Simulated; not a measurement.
Trend from Hf+ to Rn+: ionisation energy by Delta-SCF between NIST ground configurations, and size. Calculated with a radial shooting solver on a logarithmic mesh with Libxc functionals: Dirac Kohn-Sham, PBE, spin-unpolarised, spherical densities, point nucleus; open shells fill j = l - 1/2 first.

species	configuration	configuration of the ion	IE (eV)	NIST (eV)	kind	-e(HOMO) (eV)	outermost	<r> outermost (bohr)
Hf+	[Xe] 4f14 5d1 6s2	[Xe] 4f14 5d2	15.309	14.61	theory	10.938 (5d3/2)	6s1/2	3.12
Ta+	[Xe] 4f14 5d3 6s1	[Xe] 4f14 5d3	14.862	16.2	semi-emp.	10.656 (5d3/2)	6s1/2	3.09
W+	[Xe] 4f14 5d4 6s1	[Xe] 4f14 5d4	15.542	16.4	semi-emp.	11.906 (5d3/2)	6s1/2	2.98
Re+	[Xe] 4f14 5d5 6s1	[Xe] 4f14 5d5	16.214	16.6	semi-emp.	12.341 (5d5/2)	6s1/2	2.88
Os+	[Xe] 4f14 5d6 6s1	[Xe] 4f14 5d6	16.834	17	semi-emp.	13.064 (6s1/2)	6s1/2	2.79
Ir+	[Xe] 4f14 5d7 6s1	[Xe] 4f14 5d7	17.412	17.0	semi-emp.	13.512 (6s1/2)	6s1/2	2.71
Pt+	[Xe] 4f14 5d9	[Xe] 4f14 5d8	19.328	18.6	exp.	13.730 (5d5/2)	5d5/2	1.68
Au+	[Xe] 4f14 5d10	[Xe] 4f14 5d9	20.547	20.20	exp.	14.731 (5d5/2)	5d5/2	1.61
Hg+	[Xe] 4f14 5d10 6s1	[Xe] 4f14 5d10	18.985	18.757	exp.	14.719 (6s1/2)	6s1/2	2.51
Tl+	[Hg]	[Xe] 4f14 5d10 6s1	20.786	20.428	exp.	16.311 (6s1/2)	6s1/2	2.39
Pb+	[Hg] 6p1	[Hg]	14.828	15.032	exp.	10.936 (6p1/2)	6p1/2	2.79
Bi+	[Hg] 6p2	[Hg] 6p1	16.653	16.703	exp.	12.542 (6p1/2)	6p1/2	2.60
Po+	[Hg] 6p3	[Hg] 6p2	15.729	19	semi-emp.	11.828 (6p3/2)	6p3/2	2.74
At+	[Hg] 6p4	[Hg] 6p3	17.411	17.88	semi-emp.	13.300 (6p3/2)	6p3/2	2.58
Rn+	[Hg] 6p5	[Hg] 6p4	19.057	19.0	theory	14.745 (6p3/2)	6p3/2	2.44

Reference values: NIST Atomic Spectra Database (exp. = measured, semi-emp. = semi-empirical, theory = theoretical value adopted there). Spin polarisation and multiplet splitting are left out, so open shells lie too high by an amount that depends on their filling.

Beside tabulated values, note that spin-unpolarised runs miss the spin-polarisation part of the exchange energy of open shells.

Cost: 30 timed runs behind this took 0.22 to 0.28 s of wall time each (median 0.25 s), on one thread (processor not recorded).
